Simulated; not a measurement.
Results of a calculation; reference values are marked as such.
Polarisability of neutral xenon, [Xe], at imaginary frequency. Level of theory: non-relativistic Kohn-Sham, exchange-only LDA, spin-polarised, spherical densities, point nucleus; relativity is left out, which matters for an element this heavy (a radial shooting solver on a logarithmic mesh with Libxc functionals). Response by self-consistent Sternheimer equations with the Hartree and adiabatic exchange-only LDA kernel.

w (hartree)  alpha1(iw) (bohr^3)  alpha2(iw) (bohr^5)
0.00266                    30.71                269.4
0.0143                     30.67                269.1
0.0360                     30.47                267.6
0.0697                     29.85                262.9
0.118                      28.40                252.0
0.186                      25.73                231.2
0.280                      21.70                198.9
0.413                      16.75                157.2
0.605                      11.71                112.2
0.892                      7.398                71.33
1.35                       4.252                39.66
2.12                       2.238                18.90
3.59                       1.047                7.453
6.94                      0.3790                2.227
17.5                     0.08203               0.3845

Static values: alpha1 = 30.71 bohr^3 (4.550 angstrom^3; uncoupled 51.39), alpha2 = 269.4 bohr^5, alpha3 = 4853 bohr^7. C6 = 332.9, C8 = 15110, triple-dipole C9 = 7295 atomic units. One-pole (London) frequency 4 C6 / (3 alpha1^2) = 0.471 hartree, against 0.266 for minus the highest occupied eigenvalue. The dipole shielding factor is 1.000, as the force sum rule N/Z = 1.000 demands. Recommended static value: 27.32 bohr^3 (Schwerdtfeger and Nagle, 2023 table).

The calculation behind this took 1.1 s of wall time on one thread (processor not recorded).
